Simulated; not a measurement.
The same hydrogenolysis along the group O, S, Se, Te.

Computed with an electronic-structure code on PBE0-D4/def2-TZVP structures; ΔE is electronic, products minus reactants. CCSD(T)/CBS is the MP2 limit (def2-TZVPP, def2-QZVPP) plus CCSD(T) − MP2 in def2-TZVPP, frozen cores. This one scheme is used for every species. DFT in def2-TZVPP. Elements past krypton have def2 core potentials. For Se, Te outer-core shells are correlated without core-valence functions, which leaves a few kJ/mol of doubt a bond. Scalar relativity is left out up to krypton. One conformer a species, not always the lowest.

| reaction | CCSD/CBS(def2) (kJ/mol) | B97M-V (kJ/mol) | r2SCAN-D4 (kJ/mol) |
| --- | --- | --- | --- |
| `CCO[SiH3]` + H₂ → `CCO` + SiH₄ | 66 | 65 | 68 |
| `CCS[SiH3]` + H₂ → `CCS` + SiH₄ | 30 | 31 | 38 |
| `CC[Se][SiH3]` + H₂ → `CC[SeH]` + SiH₄ | 36 | 31 | 41 |
| `CC[Te][SiH3]` + H₂ → `CC[TeH]` + SiH₄ | 35 | 28 | 41 |

(1) Give the CCSD(T)/CBS values in the same order. (An estimate is asked.)

Largest T1 diagnostic: 0.011, for SiH₄.

Results:

(1) The calculation gave: 68, 35, 41, 41 kJ/mol.

Wall-clock times of runs on species here: PBE0-D4/def2-TZVP vibrational analysis (10 runs), 0.15 s to 6.6 min each. They ran on 2 to 4 threads of Arm Neoverse V1 or Intel Xeon Platinum 8259CL (where recorded). Some shared hosts; development build.
